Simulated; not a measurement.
The gradient vanishes at this geometry of SiH3Cl (point group C2v).

```xyz
5

Si    -0.1700     0.0000     0.0000
Cl     2.0041     0.0000     0.0000
H     -0.0631     1.5049     0.0000
H     -1.7080     0.0000     0.0000
H     -0.0631    -1.5049     0.0000
```
Charge 0, spin multiplicity 1.

Problem. A frequency calculation with PBE/def2-TZVP, restricted as run follows. What does it show?

Solution. First-order saddle, 1105i cm⁻¹. Harmonic wavenumbers (cm⁻¹): 1105i, 394, 714, 794, 1063, 1250, 1926, 2030, 2088. The lowest imaginary mode moves mainly H4, H3, H5. Stepping along it and relaxing lowers the energy by 2.79 eV: the bonds are kept, in a shape that is tetrahedral (that point against this one: Cl–Si 2.07 against 2.17 Å; H–Si 1.49 against 1.51/1.54 Å; sorted bond angles differing by up to 71°), and the point group is then C3v (minimum).
